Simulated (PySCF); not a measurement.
Compounds:
1. `[SiH3]C1=C[Si@H]([SiH3])[Si@@H]1F`, C2H9FSi4
2. `O=C1OCC=C1[SiH2]Cl`, C4H5ClO2Si
3. `CC/C=C/CO[SiH3]`, C5H12OSi
4. SMILES N#CC([SiH3])=C(F)F, C3H3F2NSi
5. SMILES C(#N)/C(F)=C(/F)[SiH3], C3H3F2NSi
6. `C=C/C=C(/OC)C(=O)F`, C6H7FO2
7. SMILES CO/C=C(\C)C(F)=C=O, C6H7FO2

Theory: GIAO PBE0/pcSseg-1 shieldings, geometry: GFN2-xTB, in PySCF 2.14.0 with density-fitted response routines (single conformer, averaged over atoms made equivalent by symmetry, fast rotation or ring inversion, gas phase, relativity neglected).

Chemical shifts δ = σref − σ; TMS for ¹H (σ = 31.72 ppm), ¹³C (σ = 186.93 ppm), all at this level. Shifts are as computed. Against solution values, carbons near 30 ppm lie about +3 ppm off and those near 130 ppm about +5 ppm. Of 1211 compounds with measured shifts, 218 miss one by over three times the rms of a fit or turn the order of signals round; such compounds aren't used in these exercises.

Task: Which show a ¹H signal between 3 and 4.5 ppm from a carbon-bound hydrogen?

Result: 3 (4.24: hydrogen on an allylic sp3 CH2 bonded to O); 6 (3.79: hydrogen on a methyl carbon bonded to O); 7 (3.90: hydrogen on a methyl carbon bonded to O).

Task: Which show a ¹H signal between 4.5 and 6.5 ppm from a carbon-bound hydrogen?

Result: 2 (5.07: hydrogen on an allylic sp3 CH2 bonded to O); 3 (6.02, 5.84: hydrogen on an alkene CH); 6 (6.03, 5.76, 5.67: hydrogen on a β carbon of a C=C–C=O unit, hydrogen on a terminal =CH2 carbon); 7 (6.04: hydrogen on an alkene carbon bearing oxygen).

Task: Which show a ¹H signal between 6.5 and 9 ppm from a carbon-bound hydrogen?

Result: 1 (8.67: hydrogen on an alkene CH); 2 (7.93: hydrogen on a β carbon of a C=C–C=O unit); 6 (7.63: hydrogen on an alkene CH).

Task: Which give exactly 5 ¹³C signals?

Result: 3 (δ 142.4, 137.1, 70.9, 32.0, 17.2).

Run times: 7 timed runs behind this (PBE0/pcSseg-1 NMR shielding; inputs of 10 to 19 atoms) needed 15 to 83 s of wall time each (median 28 s), on one thread of various AMD EPYC, Arm Neoverse and Intel Xeon processors. The hosts were shared, so the times are rough.
